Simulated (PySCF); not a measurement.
Gas-phase reaction: 2 GeH2Cl2 + 2 NH2 + Cl2 → 2 GeHCl3 + 2 NH3, at 600 K and a standard pressure of 1 bar. Level: PBE0/def2-TZVP.

Energies from PySCF, thermal terms from the rigid-rotor harmonic-oscillator model, ideal gas at 1 bar. Open shells (unrestricted): NH2 (multiplicity 2); the rest are closed-shell singlets. Ge: all electrons, no relativistic terms. The harmonic model lacks anharmonicity and excited electronic states, which grow with temperature; levels with a mode under 35 cm⁻¹ are left out.

```csv
species,E (Ha),H(600 K) − E (kJ/mol),S°(600 K) (J/mol/K)
GeH2Cl2,-2998.14919,87.0,354.6
NH2,-55.83466,70.7,218.9
Cl2,-920.08940,23.2,247.3
GeHCl3,-3457.66382,77.1,391.7
NH3,-56.51312,112.4,219.5
```
E: electronic energy; H − E holds the zero-point and thermal terms. 1 Ha = 2625.5 kJ/mol.

Problem. Work out ΔH°, ΔS°, ΔG° and log10 K from these numbers.

Solution. 1. ΔE = 2×(-3457.66382) + 2×(-56.51312) − 2×(-2998.14919) − 2×(-55.83466) − 1×(-920.08940) = -0.29678 Ha = -779.2 kJ.
2. Δ(H − E) = 2×(77.1) + 2×(112.4) − 2×(87.0) − 2×(70.7) − 1×(23.2) = 40.4 kJ, so ΔH° = -738.8 kJ.
3. ΔS° = 2×(391.7) + 2×(219.5) − 2×(354.6) − 2×(218.9) − 1×(247.3) = -171.9 J/K; the number of gas molecules changes by -1.
4. ΔG° = ΔH° − TΔS° = -738.8 − 600×(-171.9)/1000 = -635.7 kJ.
5. log10 K = −ΔG°/(RT ln 10) = 55.33, with RT ln 10 = 11.49 kJ/mol; at standard pressures the products are favoured.
6. A shift of 10 kJ in ΔE would move log10 K by 0.87 here.
For scale, ΔH°(298 K) is -738 kJ at this level, -756 kJ at ωB97M-V/def2-TZVP†, and runs from -850 to -577 kJ over the 20 levels computed († marks an energy on the PBE0/def2-TZVP geometry).
